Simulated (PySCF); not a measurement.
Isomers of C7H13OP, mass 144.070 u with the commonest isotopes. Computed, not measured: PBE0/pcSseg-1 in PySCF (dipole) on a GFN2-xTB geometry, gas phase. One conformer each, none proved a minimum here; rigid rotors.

**Question.** Order these by dipole moment, smallest first.
A. `[CH3:1]/[CH:2]=[CH:3]\[P:4]1[CH2:5][CH2:6][O:7][CH2:8][CH2:9]1` with C2–C3–P4–C5 -86°, C3–P4–C5–C6 -156°, P4–C5–C6–O7 66°, C5–C6–O7–C8 -66°, C6–O7–C8–C9 66°
B. `[CH3:1][CH2:2][P@@:3]1(=[O:4])[CH2:5][CH:6]=[C:7]([CH3:8])[CH2:9]1` with C1–C2–P3–O4 179°, C2–P3–C5–C6 90°, P3–C5–C6–C7 15°, C6–C7–C9–P3 -15°, C2–P3–C9–C7 -90°
C. `[O:1]=[P@:2]12[CH2:3][CH2:4][CH2:5][C@H:6]1[CH2:7][CH2:8][CH2:9]2` with O1–P2–C3–C4 -143°, P2–C3–C4–C5 39°, C3–C4–C5–C6 -49°, C4–C5–C6–C7 -80°
D. `[CH2:1]=[CH:2][CH2:3][P:4]1[CH2:5][CH2:6][O:7][CH2:8][CH2:9]1` with C1–C2–C3–P4 113°, C2–C3–P4–C5 -73°, C3–P4–C5–C6 -156°, P4–C5–C6–O7 65°, C5–C6–O7–C8 -66°, C6–O7–C8–C9 66°

**Answer.** D (0.78 D), A (1.28 D), C (4.26 D), B (4.38 D).

**Question.** Order these by out-of-plane moment Σ m c² = (Ia + Ib − Ic)/2, smallest first.
A. `[CH3:1][CH2:2][P@@:3]1(=[O:4])[CH2:5][CH:6]=[C:7]([CH3:8])[CH2:9]1` with C1–C2–P3–O4 179°, C2–P3–C5–C6 90°, P3–C5–C6–C7 15°, C6–C7–C9–P3 -15°, C2–P3–C9–C7 -90°
B. `[CH3:1]/[CH:2]=[CH:3]\[P:4]1[CH2:5][CH2:6][O:7][CH2:8][CH2:9]1` with C2–C3–P4–C5 -86°, C3–P4–C5–C6 -156°, P4–C5–C6–O7 66°, C5–C6–O7–C8 -66°, C6–O7–C8–C9 66°
C. `[O:1]=[P@:2]12[CH2:3][CH2:4][CH2:5][C@H:6]1[CH2:7][CH2:8][CH2:9]2` with O1–P2–C3–C4 -143°, P2–C3–C4–C5 39°, C3–C4–C5–C6 -49°, C4–C5–C6–C7 -80°
D. `[CH3:1][C:2]#[C:3][P@@H:4](=[O:5])[CH2:6][CH:7]([CH3:8])[CH3:9]` with C3–P4–C6–C7 -170°, P4–C6–C7–C8 -61°
E. `[CH3:1][CH2:2][P@:3]1(=[O:4])[CH2:5][CH2:6][CH:7]=[C:8]1[CH3:9]` with C1–C2–P3–O4 -179°, C2–P3–C5–C6 -95°, P3–C5–C6–C7 -18°, C5–C6–C7–C8 14°, C2–P3–C8–C7 103°
F. `[CH2:1]=[CH:2][CH2:3][P:4]1[CH2:5][CH2:6][O:7][CH2:8][CH2:9]1` with C1–C2–C3–P4 113°, C2–C3–P4–C5 -73°, C3–P4–C5–C6 -156°, P4–C5–C6–O7 65°, C5–C6–O7–C8 -66°, C6–O7–C8–C9 66°

**Answer.** B (36.49 u·Å²), F (38.75 u·Å²), D (40.05 u·Å²), C (77.63 u·Å²), A (91.60 u·Å²), E (153.05 u·Å²).

**Question.** Order these by rotational constant B, largest first.
A. `[CH3:1][C:2]#[C:3][P@@H:4](=[O:5])[CH2:6][CH:7]([CH3:8])[CH3:9]` with C3–P4–C6–C7 -170°, P4–C6–C7–C8 -61°
B. `[CH3:1]/[CH:2]=[CH:3]\[P:4]1[CH2:5][CH2:6][O:7][CH2:8][CH2:9]1` with C2–C3–P4–C5 -86°, C3–P4–C5–C6 -156°, P4–C5–C6–O7 66°, C5–C6–O7–C8 -66°, C6–O7–C8–C9 66°
C. `[CH3:1][CH2:2][C:3]1=[CH:4][CH2:5][CH2:6][P@:7]1([CH3:8])=[O:9]` with C1–C2–C3–C4 -134°, C3–C4–C5–C6 18°, C4–C5–C6–P7 -26°, C5–C6–P7–C8 -87°, C2–C3–P7–C6 164°
D. `[O:1]=[P@:2]12[CH2:3][CH2:4][CH2:5][C@H:6]1[CH2:7][CH2:8][CH2:9]2` with O1–P2–C3–C4 -143°, P2–C3–C4–C5 39°, C3–C4–C5–C6 -49°, C4–C5–C6–C7 -80°
E. `[CH3:1][CH2:2][P@@:3]1(=[O:4])[CH2:5][CH:6]=[C:7]([CH3:8])[CH2:9]1` with C1–C2–P3–O4 179°, C2–P3–C5–C6 90°, P3–C5–C6–C7 15°, C6–C7–C9–P3 -15°, C2–P3–C9–C7 -90°

**Answer.** D (1586 MHz), C (1350 MHz), E (1151 MHz), B (823.1 MHz), A (600.0 MHz).

| SMILES | point group | Ia (u·Å²) | Ib (u·Å²) | Ic (u·Å²) | κ | μa (D) | μb (D) | μc (D) |
| --- | --- | --- | --- | --- | --- | --- | --- | --- |
| O=[P@]12CCC[C@H]1CCC2 | C1 | 274.86 | 318.63 | 438.22 | 0.26 | 0.91 | 3.54 | 2.18 |
| C/C=C\P1CCOCC1 | C1 | 162.71 | 614.02 | 703.75 | -0.91 | 1.24 | 0.05 | 0.31 |
| C=CCP1CCOCC1 | C1 | 174.59 | 608.51 | 705.60 | -0.90 | 0.64 | 0.36 | 0.27 |
| CCC1=CCC[P@]1(C)=O | C1 | 285.08 | 374.47 | 504.04 | -0.10 | 0.92 | 2.93 | 2.84 |
| CC[P@@]1(=O)CC=C(C)C1 | C1 | 260.23 | 438.95 | 515.98 | -0.64 | 3.22 | 2.90 | 0.64 |
| CC[P@]1(=O)CCC=C1C | C1 | 341.08 | 375.86 | 410.84 | -0.09 | 1.18 | 2.99 | 2.96 |
| CC#C[P@@H](=O)CC(C)C | C1 | 177.96 | 842.27 | 940.13 | -0.95 | 1.44 | 3.56 | 2.00 |

Timing: 7 timed runs behind this (PBE0/pcSseg-1 NMR shielding; inputs of 22 atoms) needed 60 s to 2.9 min of wall time each (median 2 min), on one thread of Arm Neoverse V1 (where recorded). Some hosts were shared, so the times are rough.
